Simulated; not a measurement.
A set of 12 reactions (silylene extrusion), with CCSD(T)/CBS values in kJ/mol:

| reaction | ΔE |
| --- | --- |
| `O[SiH2]BO[SiH3]` → `BO[SiH3]` + `O[SiH]` | 152.4 |
| `C[Si](N)(N)N` → `NN` + `C[Si]N` | 474.1 |
| `N[Si](F)(Cl)Br` → `FBr` + `N[Si]Cl` | 616.5 |
| `C[SiH2]OB[SiH3]` → `OB[SiH3]` + `C[SiH]` | 324.3 |
| `O[Si](F)(Br)O[SiH3]` → `FBr` + `O[Si]O[SiH3]` | 642.5 |
| `O=C([SiH3])O[SiH3]` → `O=CO[SiH3]` + `[SiH2]` | 221.1 |
| `N[SiH](C=O)CCl` → `O=CCCl` + `N[SiH]` | 157.0 |
| `B[SiH](F)S` → `BS` + `F[SiH]` | 150.9 |
| `CS[SiH](O)S` → `CS[Si]O` + H₂S | 198.5 |
| `C[SiH](F)CS` → `C[Si]F` + CH₃SH | 202.4 |
| `N[Si](N)(Cl)Br` → `ClBr` + `N[Si]N` | 476.0 |
| `B[SiH](F)S` → `BF` + `[SiH]S` | 140.2 |

Isolated molecules relaxed with PBE0-D4/def2-TZVP; ΔE leaves out vibrations. CBS: MP2 limit from def2 TZ/QZ plus the TZ coupled-cluster correction, frozen cores. This one scheme is used for every species. Functionals use def2-TZVPP. B3LYP here is the variant with VWN-RPA as its local correlation; programs differ in this. For Br outer-core shells are correlated without core-valence functions, which leaves a few kJ/mol of doubt a bond. Scalar relativity is left out up to krypton. One conformer a species, not always the lowest. Close contacts that the SMILES don't draw, and that count in the energies: S···B 2.08 Å in `B[SiH](F)S`.

Task: Give the mean, mean absolute and largest difference (level minus CCSD(T)/CBS, kJ/mol) for: PBE-D4, r2SCAN-D4, B3LYP-D4, ωB97M-V, B2PLYP, r2SCAN, PBE0, B3LYP, HF/def2-TZVPP, CCSD(T)/def2-TZVPP, MP2/def2-QZVPP, SCS-MP2/def2-QZVPP, HF/CBS(def2), MP2/CBS(def2). (An estimate is asked.)

Result: Computed: 
```json
{"level": "PBE-D4", "mean": "-11.7", "mean absolute": "21.1", "largest": "-51.9"}
{"level": "r2SCAN-D4", "mean": "14.7", "mean absolute": "14.7", "largest": "33.8"}
{"level": "B3LYP-D4", "mean": "-13.8", "mean absolute": "13.8", "largest": "-33.1"}
{"level": "ωB97M-V", "mean": "-9.1", "mean absolute": "9.1", "largest": "-23.2"}
{"level": "B2PLYP", "mean": "-13.2", "mean absolute": "13.2", "largest": "-23.7"}
{"level": "r2SCAN", "mean": "11.9", "mean absolute": "11.9", "largest": "31.6"}
{"level": "PBE0", "mean": "-3.4", "mean absolute": "11.1", "largest": "-21.0"}
{"level": "B3LYP", "mean": "-30.4", "mean absolute": "30.4", "largest": "-51.2"}
{"level": "HF/def2-TZVPP", "mean": "-15.6", "mean absolute": "21.1", "largest": "-64.0"}
{"level": "CCSD(T)/def2-TZVPP", "mean": "-7.7", "mean absolute": "7.7", "largest": "-11.5"}
{"level": "MP2/def2-QZVPP", "mean": "18.4", "mean absolute": "18.4", "largest": "29.5"}
{"level": "SCS-MP2/def2-QZVPP", "mean": "3.3", "mean absolute": "4.5", "largest": "9.4"}
{"level": "HF/CBS(def2)", "mean": "-16.2", "mean absolute": "20.8", "largest": "-63.1"}
{"level": "MP2/CBS(def2)", "mean": "21.9", "mean absolute": "21.9", "largest": "35.0"}
```

The largest T1 diagnostic in the set is 0.016, for `[SiH]S` (customary mark 0.02).

CCSD(T)/CBS is a level of theory with its own doubt, and the functionals carry their triple-zeta basis error, so these figures describe this set and don't rank the functionals.

Wall times of runs on species here (2 to 14 atoms): PBE-D4/def2-TZVPP single point (34 runs), 0.2 to 6 s each on 2 to 4 threads, plus one NVIDIA H100 GPU for 2 of the runs; B3LYP-D4/def2-TZVPP single point (34 runs), 0.25 to 7 s each on 2 to 4 threads, plus one NVIDIA H100 GPU for 2 of the runs; B97M-V/def2-TZVPP single point (27 runs), 0.55 to 10 s each on 2 to 4 threads; CCSD(T)/def2-TZVPP single point (34 runs), 0.3 s to 10 min each on 2 to 4 threads, plus one NVIDIA H100 GPU for 4 of the runs; PBE0-D4/def2-TZVP relaxation (34 runs), 0.6 to 79 s each on 2 to 4 threads, plus one NVIDIA H100 GPU for 2 of the runs; PBE0-D4/def2-TZVP vibrational analysis (27 runs), 0.9 s to 3 min each on 2 to 4 threads. They ran on various AMD EPYC, Arm Neoverse and Intel Xeon processors (where recorded). Some hosts and some GPUs were shared, and the program was a development build.
